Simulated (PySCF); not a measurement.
Stepwise substitution at one centre (In F-N(CH3)2). All species are isolated molecules in the gas phase. One relaxed conformer stands for each flexible species; it need not be the lowest. Strings in code marks are SMILES.

Calculation: CAM-B3LYP-D3(BJ)/def2-TZVP // CAM-B3LYP-D3(BJ)/def2-SVP in PySCF. Excitations are Tamm–Dancoff values on a coarser integration grid. The basis has no diffuse functions, so Rydberg states are missing or too high.

```tsv
species	HOMO–LUMO gap (eV)	S1 oscillator strength	HOMO (eV)	S1–T1 gap (TDA) (eV)
0 of 3 F replaced by N(CH3)2 (`[F][In]([F])[F]`)	10.14	0.000	-12.73	…
1 of 3 F replaced by N(CH3)2 (`[In]([F])([N](C)C)[F]` (C–N–In–F torsion 180°))	6.89	0.013	-8.19	0.50
2 of 3 F replaced by N(CH3)2	…	0.000	-7.35	0.43
3 of 3 F replaced by N(CH3)2 (`C[N](C)[In]([N](C)C)[N](C)C`)	7.40	…	…	0.40
```

### Question
Complete the blanks.

### Answer

- 0 of 3 F replaced by N(CH3)2 (`[F][In]([F])[F]`), S1–T1 gap (TDA) (eV): 0.74
- 2 of 3 F replaced by N(CH3)2, HOMO–LUMO gap (eV): 7.10
- 3 of 3 F replaced by N(CH3)2 (`C[N](C)[In]([N](C)C)[N](C)C`), S1 oscillator strength: 0.002
- 3 of 3 F replaced by N(CH3)2 (`C[N](C)[In]([N](C)C)[N](C)C`), HOMO (eV): -6.97
